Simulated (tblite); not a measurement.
Compound: C5H14FGeN.
SMILES with atom numbers: `[CH3:1][Ge@@H:2]([F:3])[NH:4][C:5]([CH3:6])([CH3:7])[CH3:8]` (hydrogens: H9, H10, H11 on C1; H12 on Ge2; H13 on N4; H14, H15, H16 on C6; H17, H18, H19 on C7; H20, H21, H22 on C8)

Computed with GFN2-xTB (tblite), gas phase: L-BFGS steps from a force-field or distance-geometry start until the largest atomic force falls under 0.01 eV/Å.

Step 23: E = -747.8022 eV
```
atom  x, y, z in Å  |  force x, y, z in eV/Å
C1      3.3378   -0.2807    0.5767    0.032   0.010   0.032
Ge2     1.8441    0.2213   -0.5949   -0.003  -0.128  -0.177
F3      1.7035   -1.1500   -1.7062   -0.060   0.025   0.059
N4      0.3328    0.3051    0.4085    0.060   0.076   0.036
C5     -1.0652    0.0848    0.0435   -0.024   0.009   0.068
C6     -1.9233    0.3498    1.2978   -0.006  -0.003   0.063
C7     -1.4965    0.9976   -1.1095   -0.010  -0.013   0.012
C8     -1.2091   -1.3760   -0.3692   -0.048  -0.054  -0.026
H9      4.2784    0.0785    0.1749    0.079   0.011   0.024
H10     3.2037    0.1121    1.5785    0.029   0.015   0.024
H11     3.3788   -1.3649    0.6311   -0.006   0.004   0.015
H12     2.1182    1.2770   -1.6599   -0.049   0.076   0.017
H13     0.3959    1.0810    1.0537    0.048   0.045   0.020
H14    -2.4179    1.3197    1.2530    0.066  -0.058  -0.018
H15    -1.2958    0.3258    2.1876   -0.045  -0.030  -0.011
H16    -2.6806   -0.4214    1.4193   -0.040   0.088  -0.081
H17    -0.8309    0.8362   -1.9575   -0.035  -0.015  -0.017
H18    -1.4374    2.0460   -0.8161    0.014  -0.044  -0.002
H19    -2.5172    0.7717   -1.4117    0.033   0.034   0.015
H20    -2.2416   -1.5813   -0.6367   -0.020  -0.072  -0.025
H21    -0.9148   -2.0191    0.4574   -0.002   0.013  -0.038
H22    -0.5732   -1.5939   -1.2218   -0.012   0.011   0.011
```

Step 24: E = -747.8056 eV
```
atom  x, y, z in Å  |  force x, y, z in eV/Å
C1      3.3358   -0.2785    0.5752    0.047   0.007   0.029
Ge2     1.8425    0.2263   -0.5985    0.032  -0.152  -0.098
F3      1.7024   -1.1543   -1.6954   -0.063   0.025   0.033
N4      0.3363    0.3082    0.4104   -0.019   0.056   0.029
C5     -1.0625    0.0859    0.0459   -0.073   0.006   0.032
C6     -1.9275    0.3497    1.2967    0.023  -0.012   0.040
C7     -1.4952    0.9958   -1.1081   -0.015   0.022  -0.019
C8     -1.2053   -1.3749   -0.3691   -0.036  -0.051  -0.010
H9      4.2768    0.0778    0.1699    0.064   0.000   0.046
H10     3.2066    0.1108    1.5796    0.025   0.034  -0.004
H11     3.3737   -1.3634    0.6310   -0.008   0.021  -0.007
H12     2.1142    1.2773   -1.6666   -0.048   0.079   0.003
H13     0.3984    1.0764    1.0644    0.052   0.053   0.018
H14    -2.4125    1.3257    1.2562    0.078  -0.094  -0.015
H15    -1.3035    0.3124    2.1880   -0.046  -0.024   0.011
H16    -2.6916   -0.4177    1.4078   -0.020   0.122  -0.086
H17    -0.8391    0.8297   -1.9617   -0.007  -0.037  -0.025
H18    -1.4280    2.0447   -0.8228    0.030   0.003   0.034
H19    -2.5194    0.7821   -1.4050    0.009  -0.009   0.024
H20    -2.2373   -1.5873   -0.6332   -0.016  -0.048  -0.023
H21    -0.9048   -2.0156    0.4558    0.000  -0.017  -0.006
H22    -0.5705   -1.5917   -1.2221   -0.009   0.017  -0.006
```

Task: Estimate the geometry and energy of step 25. (The exact step hangs on the optimiser's Hessian estimate; all steps are aligned on step 24, rigid shifts and turns removed.)

Result: E = -747.8089 eV, largest force 0.149 eV/Å
```
atom  x, y, z in Å  |  force x, y, z in eV/Å
C1      3.3347   -0.2762    0.5742    0.053   0.006   0.013
Ge2     1.8412    0.2283   -0.6035    0.048  -0.112   0.020
F3      1.7004   -1.1581   -1.6844   -0.067  -0.004  -0.013
N4      0.3390    0.3122    0.4128   -0.075   0.025   0.004
C5     -1.0610    0.0871    0.0484   -0.076  -0.004  -0.016
C6     -1.9310    0.3493    1.2960    0.046  -0.020   0.004
C7     -1.4942    0.9947   -1.1072   -0.013   0.042  -0.035
C8     -1.2019   -1.3746   -0.3689   -0.015  -0.027   0.009
H9      4.2764    0.0772    0.1659    0.046  -0.013   0.065
H10     3.2099    0.1103    1.5808    0.018   0.051  -0.031
H11     3.3684   -1.3616    0.6307   -0.002   0.032  -0.021
H12     2.1094    1.2787   -1.6732   -0.048   0.065   0.000
H13     0.4017    1.0728    1.0755    0.050   0.048   0.000
H14    -2.4058    1.3301    1.2591    0.073  -0.086  -0.010
H15    -1.3119    0.2985    2.1888   -0.037  -0.024   0.040
H16    -2.7028   -0.4119    1.3948   -0.019   0.125  -0.079
H17    -0.8472    0.8225   -1.9663    0.010  -0.052  -0.018
H18    -1.4180    2.0438   -0.8287    0.042   0.037   0.057
H19    -2.5217    0.7919   -1.3978   -0.015  -0.040   0.028
H20    -2.2333   -1.5941   -0.6302   -0.011  -0.025  -0.019
H21    -0.8947   -2.0126    0.4543    0.000  -0.045   0.019
H22    -0.5680   -1.5891   -1.2227   -0.010   0.020  -0.018
```

The energy changes by -0.0033 eV. The first-order estimate −F·Δx gives -0.0044 eV and the mean of the old and new forces, exact on a quadratic surface, -0.0033 eV. The step makes an angle of 73° with the force vector and moves no atom by more than 0.018 Å.

The cost below is that of the whole relaxation. The run took 3.5 s wall on one thread of an Arm Neoverse N1, shared host with 64 logical CPUs at a one-minute load of 61.
